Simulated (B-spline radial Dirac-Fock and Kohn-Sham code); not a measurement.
**Binding energies of Th²⁺**

System: thorium as Th²⁺, configuration [Rn] 5f1 6d1, inside a Watson sphere of charge -2 and radius 3 Å (a model of the Madelung potential; inside it an electron's potential energy is raised by 9.6 eV); nuclear rms radius 5.7848 fm (A = 232).

Model: Dirac-Fock ΔSCF + Breit + QED. Program: a B-spline atomic structure program. Correlation energy is missing from these numbers. Energies are counted from the vacuum level.

All terms are in eV, carry their sign (relaxation lowers the binding energy) and add up to the binding energy; ⟨r⟩ is the mean radius of the orbital in the initial state.

| subshell | −ε (Koopmans) | relaxation | Gaunt | retardation | self-energy | vacuum polarisation | binding energy | ⟨r⟩ (bohr) |
| --- | --- | --- | --- | --- | --- | --- | --- | --- |
| 1s | 110434.3 | -102.46 | -491.75 | 47.31 | -312.34 | 75.53 | 109650.5 | 0.014 |
| 2s | 20639.7 | -61.29 | -58.91 | 4.51 | -50.26 | 11.67 | 20485.4 | 0.058 |
| 2p1/2 | 19860.1 | -66.96 | -99.76 | 9.72 | -3.84 | 1.24 | 19700.5 | 0.048 |
| 2p3/2 | 16423.0 | -61.29 | -63.94 | 15.02 | -4.53 | -0.36 | 16307.9 | 0.057 |
| 3s | 5252.9 | -34.47 | -11.42 | 0.85 | -11.79 | 2.71 | 5198.8 | 0.152 |
| 3p1/2 | 4899.9 | -36.00 | -19.51 | 1.56 | -1.18 | 0.32 | 4845.1 | 0.143 |
| 3p3/2 | 4104.2 | -32.89 | -12.02 | 2.99 | -1.18 | -0.11 | 4061.0 | 0.161 |
| 3d3/2 | 3544.1 | -36.51 | -8.64 | 0.82 | 0.78 | -0.12 | 3500.4 | 0.139 |
| 3d5/2 | 3382.1 | -35.48 | -6.00 | 0.90 | 0.36 | -0.12 | 3341.8 | 0.144 |
| 4s | 1363.9 | -15.64 | -2.50 | 0.18 | -3.09 | 0.72 | 1343.6 | 0.331 |
| 4p1/2 | 1204.9 | -15.76 | -4.41 | 0.33 | -0.24 | 0.08 | 1184.9 | 0.330 |
| 4p3/2 | 997.2 | -14.12 | -2.41 | 0.69 | -0.24 | -0.04 | 981.1 | 0.365 |
| 4d3/2 | 741.7 | -14.34 | -1.29 | 0.10 | 0.24 | -0.04 | 726.4 | 0.363 |
| 4d5/2 | 703.0 | -13.84 | -0.68 | 0.12 | 0.14 | -0.04 | 688.7 | 0.374 |
| 4f5/2 | 366.5 | -14.51 | 0.21 | -0.10 | 0.21 | -0.03 | 352.3 | 0.367 |
| 4f7/2 | 356.8 | -14.25 | 0.49 | -0.10 | 0.17 | -0.03 | 343.0 | 0.372 |
| 5s | 312.9 | -6.03 | -0.46 | 0.02 | -0.72 | 0.17 | 305.8 | 0.703 |
| 5p1/2 | 249.9 | -5.77 | -0.84 | 0.05 | -0.02 | 0.01 | 243.4 | 0.734 |
| 5p3/2 | 202.6 | -5.05 | -0.38 | 0.13 | -0.03 | -0.01 | 197.3 | 0.809 |
| 5d3/2 | 107.1 | -4.37 | -0.08 | -0.01 | 0.07 | -0.01 | 102.7 | 0.917 |
| 5d5/2 | 99.96 | -4.16 | 0.03 | 0.00 | 0.05 | -0.01 | 95.87 | 0.946 |
| 5f | 8.86 | -1.53 | 0.11 | -0.02 | 0.03 | 0.00 | 7.44 | 1.643 |
| 6s | 55.84 | -1.39 | -0.07 | 0.00 | -0.14 | 0.03 | 54.27 | 1.581 |
| 6p1/2 | 35.97 | -1.19 | -0.12 | 0.00 | 0.00 | 0.00 | 34.66 | 1.752 |
| 6p3/2 | 27.69 | -0.89 | -0.05 | 0.02 | 0.00 | 0.00 | 26.77 | 1.964 |
| 6d | 7.21 | -0.19 | 0.01 | 0.00 | 0.01 | 0.00 | 7.03 | 2.995 |

For the deepest level, K (1s), the Breit terms make up -0.405 % of the binding energy, QED -0.216 % and orbital relaxation -0.093 %.

Values without a named source are computed, but for edge energies of neutral atoms, which are taken from tables.
